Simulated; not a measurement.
The same path of CH6Si + FH + H2O (13 atoms, charge 0, multiplicity 1) was run twice with different band settings. Lost on the way: Si1–C2, H6–F7, H8–O9. Made: Si1–F7, C2–H8, H6–O9.

Theory: UKS BHLYP-D4/6-31G*.

Relaxed end points:

```xyz
13
Properties=species:S:1:pos:R:3
Si 0.223 1.471 -0.450
C 1.432 0.054 -0.254
H 0.601 2.337 -1.590
H -1.135 0.952 -0.758
H 0.133 2.300 0.763
H -1.064 -1.025 1.487
F -0.572 -0.521 2.117
H -1.063 -2.232 -0.345
O -1.717 -1.700 0.111
H 1.451 -0.583 -1.137
H 1.149 -0.534 0.612
H 2.441 0.427 -0.097
H -1.879 -0.946 -0.460
```

```xyz
13
Properties=species:S:1:pos:R:3
Si -0.732 1.842 0.074
C 1.776 -1.221 -0.244
H -0.107 1.324 -1.146
H -2.193 1.956 -0.047
H -0.173 3.171 0.391
H -1.129 -0.898 0.644
F -0.373 0.895 1.331
H 0.842 -1.580 -0.664
O -1.640 -1.014 -0.158
H 2.300 -0.627 -0.988
H 2.397 -2.062 0.047
H 1.567 -0.605 0.625
H -2.536 -1.180 0.135
```

Common settings: movable images 7; climbing image yes; optimiser quadratic models (default); start path through a guess of the saddle point; force threshold 0.05 eV/Å; end points relaxed.

| run | spring | iteration limit |
| --- | --- | --- |
| 1 | 5.0 eV/Å² | 31 |
| 2 | 20.0 eV/Å² | 23 |

(1) What does each run give, and how far can it be trusted?

Answers

(1) Run 1: converged after 24 iterations, highest image 2.056 eV above the first end. Neighbouring images differ by up to 1.8 eV, so the band resolves the path poorly. A vibrational analysis at the climbing image gives one clearly imaginary mode, 1252i cm⁻¹: a first-order saddle point.
Run 2: converged after 19 iterations, highest image 2.056 eV above the first end. Neighbouring images differ by up to 1.9 eV, so the band resolves the path poorly. Another band between the same ends (7 images) ends at a top of the same energy, where a vibrational analysis finds 1 clearly imaginary mode.
The orbitals stay closed-shell, which can raise the energy where a bond breaks towards radicals; this wasn't checked here.

Wall-clock times: BHLYP-D4/6-31G* relaxation (2 runs, 13 atoms), 99 s to 2.2 min each; BHLYP-D4/6-31G* vibrational analysis, 4.3 min; BHLYP-D4/6-31G* path search (2 runs, 13 atoms), 13 to 14 min each. They ran on 2 threads of Intel Xeon Platinum 8259CL (Skylake/Cascade Lake). Launch command: `dft run input.yaml --threads 2 --pin off --max-ram 3072MiB --backend cpu --events-out ev --progress --plain --runs-dir out`. Each time covers all that its run computed. The hosts were shared, so the times are rough. The program was a development build.
